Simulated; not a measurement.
## Which isomer of C2H8BO+ gives these data?

These gas-phase data were calculated for one isomer of C2H8BO+ at PBE0-D3(BJ)/pcseg-1 (harmonic, unscaled wavenumbers; equilibrium rotational constants with average atomic masses):

- rotational constants: 13.5, 5.337, 4.014 GHz
- all wavenumbers above 1500 cm⁻¹: 3722, 3597, 3172, 3131, 3061, 3049, 3031, 2805, 1591, 1510

Candidates:

(1) `CB(C)[OH2+]`, a singlet
(2) `CCB[OH2+]`, a singlet

Which candidate do the data belong to?

Candidate (2). The band at 2805 cm⁻¹ lies where the B–H stretch is expected; (1) has no mode between 2350 and 2900 cm⁻¹.

The same quantities for all candidates:

|  | rotational constants (GHz) | wavenumbers above 1500 cm⁻¹ | E above the lowest, PBE0-D3(BJ)/pcseg-1 (kcal/mol) |
| --- | --- | --- | --- |
| (1) | 8.187, 7.126, 3.995 | 3752, 3647, 3172, 3172, 3134, 3133, 3050, 3047, 1610 | 0.0 |
| (2) | 13.5, 5.337, 4.014 | 3722, 3597, 3172, 3131, 3061, 3049, 3031, 2805, 1591, 1510 | 18.9 |

Harmonic stretches to hydrogen usually lie a few per cent above observed fundamentals. Each candidate is one conformer. Programs: an electronic-structure code.

Timing: 4 timed runs behind this (inputs of 12 atoms) took 13 to 86 s of wall time each, on 2 threads of Arm Neoverse V2. Launch command: `dft run input.yaml --threads 2 --pin off --max-ram 4350MiB --events-out events.jsonl --progress --plain --runs-dir runs`. The hosts were shared with other jobs. The program was a development build.
